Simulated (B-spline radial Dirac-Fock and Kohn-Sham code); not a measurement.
## Auger decay of the N2 hole in Cf³⁺

System: the Cf³⁺ ion, 1s2 2s2 2p6 3s2 3p6 3d10 4s2 4p6 4d10 4f14 5s2 5p6 5d10 5f9 6s2 6p6, inside a Watson sphere of charge -3 and radius 2.2 Å (a model of the Madelung potential; inside it an electron's potential energy is raised by 19.6 eV).

Input of the calculation (task.json; shells as n, l, electrons):

```json
{"items": [{
  "Z": 98,
  "q": 3,
  "cfg": [[1, 0, 2], [2, 0, 2], [2, 1, 6], [3, 0, 2], [3, 1, 6], [3, 2, 10], [4, 0, 2], [4, 1, 6], [4, 2, 10], [4, 3, 14], [5, 0, 2], [5, 1, 6], [5, 2, 10], [5, 3, 9], [6, 0, 2], [6, 1, 6]],
  "A": 251,
  "rrms": 5.8435,
  "watson": [-3, 2.2],
  "do": ["binding", "quiet", "decay"],
  "holes": ["K", "L1", "L2", "L3", "M1", "M2", "M3", "M4", "M5", "N1", "N2", "N3", "N4", "N5", "N6", "N7"]
}]}
```

Run with: `python xray_run.py task.json out`

Model: one-electron (LDA, Dirac) transition rates at Dirac-Fock energies. Program: an atomic code on a B-spline grid. Kinetic energies are configuration averages from the vacuum level; the two-hole energies are estimated from single-hole states.

```
transition  kinetic energy (eV)  width (meV)  share (%)
   N2-N4N6                41.21          571        4.7
   N2-N4N7                53.44         1800       14.9
   N2-N5N6                98.01          888        7.4
   N2-N4O1                168.2          738        6.1
   N2-N4O2                248.5          613        5.1
   N2-N5O2                307.9          500        4.1
   N2-N4O3                333.5          670        5.6
   N2-N4O5                466.6          494        4.1
   N2-N6O2                706.1          423        3.5
   N2-N7O2                721.7          642        5.3
```

Coster-Kronig rates are the weakest part of this model and often come out 1.5 to 2.5 times too large. Super-Coster-Kronig decay this fast strains the one-particle picture, and such widths tend to come out too large. The listed channels hold 61 % of the non-radiative rate. Summed by principal shells, of 12.1 eV in all: NNO 57.7 %, NNN 31.2 %, NNP 6.1 %, NOO 4.2 %, NOP 0.7 %.
